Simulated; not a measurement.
Polarisability of the hassium ion Hs2+, [Rn] 5f14 6d5 7s1, at imaginary frequency. Method: scalar-relativistic Kohn-Sham, PBE, spin-polarised, spherical densities, finite nucleus; open shells are filled with parallel spins first (spin-orbit coupling, left out, can overturn this in heavy ions); Fermi nuclear charge, rms radius 5.97 fm (estimated from 0.836 A^(1/3) + 0.57 fm); computed with a radial shooting solver on a logarithmic mesh with Libxc functionals. Response by self-consistent Sternheimer equations with the Hartree and adiabatic LDA kernel, the relativistic mass of each level held fixed and spin-orbit coupling left out.

w (hartree)  alpha1(iw) (bohr^3)
0.00266                    17.74
0.0143                     17.73
0.0360                     17.65
0.0697                     17.41
0.118                      16.84
0.186                      15.73
0.280                      13.94
0.413                      11.56
0.605                      8.939
0.892                      6.442
1.35                       4.289
2.12                       2.580
3.59                       1.343
6.94                      0.5434
17.5                      0.1265

Static values: alpha1 = 17.74 bohr^3 (2.629 angstrom^3; uncoupled 30.40). C6 = 155.6, triple-dipole C9 = 1862 atomic units. One-pole (London) frequency 4 C6 / (3 alpha1^2) = 0.659 hartree, against 0.896 for minus the highest occupied eigenvalue.

Timing: the run behind this took 4.3 s on one thread (processor not recorded).
